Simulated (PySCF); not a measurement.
One formula, C6H14Ge, several structures.

PySCF, CAM-B3LYP/def2-SVPD, density fitting, gas phase; each molecule at its own PBE0-D3(BJ)/def2-SVP geometry, one conformer. Singlet excitations by full TDDFT with frozen cores, triplets by Tamm–Dancoff TDDFT and ionisation energies by ΔSCF, from the lowest of the holes tried. 

Torsions of the conformers computed, which needn't be the lowest (atom-mapped SMILES):
- `[CH3:1][CH:2]([CH3:3])[CH:4]1[CH2:5][GeH2:6][CH2:7]1`: C1–C2–C4–C5 -177°
- `[CH3:1][CH2:2][C@@H:3]1[CH2:4][CH2:5][Ge@@H:6]1[CH3:7]`: C1–C2–C3–C4 177°
- `[CH2:1]=[C:2]([CH3:3])[GeH2:4][CH:5]([CH3:6])[CH3:7]`: C1–C2–Ge4–C5 -113°, C2–Ge4–C5–C6 57°
- `[CH2:1]=[C:2]([CH3:3])[C@@H:4]([CH3:5])[CH2:6][GeH3:7]`: C1–C2–C4–C5 120°, C2–C4–C6–Ge7 52°
- `[CH3:1][CH2:2][C@@H:3]1[CH2:4][CH2:5][Ge@H:6]1[CH3:7]`: C1–C2–C3–C4 -64°

The conformers of `CC1C[CH2][GeH2][CH2]C1`, `C[C@H]1CCC[CH2][GeH2]1`, `[CH3][GeH2][CH]1CCCC1`, `C[C@H]1CC[CH2][GeH2][CH2]1` and `C[CH2][GeH]1[CH2]CC[CH2]1` aren't listed.

Reference: `CC1C[CH2][GeH2][CH2]C1`, with HOMO energy -8.84 eV, LUMO energy 1.23 eV, lowest singlet excitation 7.28 eV, lowest triplet excitation 7.10 eV, mean polarisability 100.0 au and vertical ionisation energy 9.51 eV.

Changes against it:

```json
{"molecule": "CC[C@@H]1C[CH2][Ge@@H]1[CH3]", "Δ electronic energy (kcal/mol)": "+17.3", "Δ HOMO energy (eV)": "+0.35", "Δ LUMO energy (eV)": "-0.01", "Δ lowest singlet excitation (eV)": "-0.34", "Δ lowest triplet excitation (eV)": "-0.77", "Δ mean polarisability (au)": "+1.3", "Δ vertical ionisation energy (eV)": "-0.42"}
{"molecule": "C=[C](C)[GeH2][CH](C)C", "Δ electronic energy (kcal/mol)": "+21.8", "Δ HOMO energy (eV)": "+0.28", "Δ LUMO energy (eV)": "-0.20", "Δ lowest singlet excitation (eV)": "-0.66", "Δ lowest triplet excitation (eV)": "-2.87", "Δ mean polarisability (au)": "+5.9", "Δ vertical ionisation energy (eV)": "-0.32"}
{"molecule": "C[C@H]1CC[CH2][GeH2][CH2]1", "Δ electronic energy (kcal/mol)": "-0.2", "Δ HOMO energy (eV)": "-0.06", "Δ LUMO energy (eV)": "+0.01", "Δ lowest singlet excitation (eV)": "+0.09", "Δ lowest triplet excitation (eV)": "+0.08", "Δ mean polarisability (au)": "+0.3", "Δ vertical ionisation energy (eV)": "+0.05"}
{"molecule": "C[CH2][GeH]1[CH2]CC[CH2]1", "Δ electronic energy (kcal/mol)": "+1.1", "Δ HOMO energy (eV)": "-0.06", "Δ LUMO energy (eV)": "+0.06", "Δ lowest singlet excitation (eV)": "+0.09", "Δ lowest triplet excitation (eV)": "+0.08", "Δ mean polarisability (au)": "+0.3", "Δ vertical ionisation energy (eV)": "+0.04"}
{"molecule": "C=C(C)[C@@H](C)[CH2][GeH3]", "Δ electronic energy (kcal/mol)": "+22.3", "Δ HOMO energy (eV)": "+0.34", "Δ LUMO energy (eV)": "-0.19", "Δ lowest singlet excitation (eV)": "-0.32", "Δ lowest triplet excitation (eV)": "-2.80", "Δ mean polarisability (au)": "+4.6", "Δ vertical ionisation energy (eV)": "-0.33"}
{"molecule": "CC[C@@H]1C[CH2][Ge@H]1[CH3]", "Δ electronic energy (kcal/mol)": "+16.8", "Δ HOMO energy (eV)": "+0.34", "Δ LUMO energy (eV)": "+0.06", "Δ lowest singlet excitation (eV)": "-0.37", "Δ lowest triplet excitation (eV)": "-0.81", "Δ mean polarisability (au)": "+2.6", "Δ vertical ionisation energy (eV)": "-0.42"}
```

Rows whose labels were lost:

| row | Δ electronic energy (kcal/mol) | Δ HOMO energy (eV) | Δ LUMO energy (eV) | Δ lowest singlet excitation (eV) | Δ lowest triplet excitation (eV) | Δ mean polarisability (au) | Δ vertical ionisation energy (eV) |
| --- | --- | --- | --- | --- | --- | --- | --- |
| P | +19.4 | -0.16 | -0.05 | -0.23 | -0.77 | +2.5 | +0.10 |
| Q | +1.6 | +0.16 | +0.01 | -0.10 | -0.12 | +0.2 | -0.20 |
| R | +3.9 | -0.34 | -0.03 | +0.27 | +0.29 | +0.9 | +0.26 |

Q: Which row belongs to which of `C[C@H]1CCC[CH2][GeH2]1`, `CC(C)C1[CH2][GeH2][CH2]1` and `[CH3][GeH2][CH]1CCCC1`?

A: P = `CC(C)C1[CH2][GeH2][CH2]1`, Q = `C[C@H]1CCC[CH2][GeH2]1` and R = `[CH3][GeH2][CH]1CCCC1`. P and Q are told apart most clearly by the electronic energy (+19.4 against +1.6 kcal/mol); P and R are told apart most clearly by the electronic energy (+19.4 against +3.9 kcal/mol); Q and R are told apart most clearly by the HOMO energy (+0.16 against -0.34 eV).

Q: Which row has the smallest HOMO–LUMO gap and which the largest, and does the HOMO or the LUMO shift more there?

A: Smallest, counted from the reference: `C=C(C)[C@@H](C)[CH2][GeH3]`, -0.53 eV (HOMO +0.34, LUMO -0.19), the larger shift being that of the HOMO. Largest: R, +0.31 eV (HOMO -0.34, LUMO -0.03), the larger shift being that of the HOMO.

Q: Fit a straight line for the change of the mean polarisability against that of the lowest triplet excitation over the labelled rows, and test it on P, Q and R.

A: Over the 6 labelled rows the slope is -1.69 au/eV, the intercept +0.5 au, r = -0.97 and the standard error 0.61 au. P: predicted +1.8, computed +2.5 au; Q: predicted +0.7, computed +0.2 au; R: predicted 0.0, computed +0.9 au. The mean miss is 0.7 au, against 1.3 au for guessing the labelled rows' mean: the line carries over to these rows.

Timing: 10 timed runs behind this (TDDFT CAM-B3LYP/def2-SVPD; inputs of 21 atoms) took 3.1 to 14 min of wall time each (median 7 min), on one thread of various AMD EPYC, Arm Neoverse and Intel Xeon processors. The hosts were shared with other jobs.
